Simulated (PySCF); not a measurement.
Ga(H)2(OH)(OH2) (GaH₅O₂), SMILES O.[GaH2][OH] (of its parts, which are bonded in the computed structure), neutral, multiplicity 1. Atoms are numbered in the order given.

```xyz
8

Ga     0.4761    -0.2660    -0.1558
H      0.8373    -1.5836     0.6143
H      1.4409     0.7368    -0.8808
O     -1.2700    -0.1523    -0.7905
H     -1.7714    -0.9769    -0.7998
O     -0.4556     1.0510     1.2911
H     -1.2452     0.8950     0.7081
H     -0.2175     1.9840     1.1836
```
Charge 0, spin multiplicity 1.

Geometry: B3LYP-D3(BJ)/def2-SVP.

Calculation: HF/def2-TZVPD in PySCF.

Mulliken values depend strongly on the basis, most of all with diffuse functions as here. Atomic charges (e):

```csv
atom,IAO,Mulliken,meta-Löwdin
Ga1,0.86,0.80,…
H2,-0.22,-0.25,-0.15
H3,-0.22,-0.24,-0.15
O4,-0.89,-0.78,…
H5,0.35,0.30,…
O6,-0.67,-0.67,-0.63
H7,0.40,0.46,0.39
H8,0.39,0.38,0.37
```

Q: Fill in the missing entries. (An estimate is asked for; the answer gives what the named calculation found.)

A: 
- Ga1, meta-Löwdin: 0.70
- O4, meta-Löwdin: -0.86
- H5, meta-Löwdin: 0.33
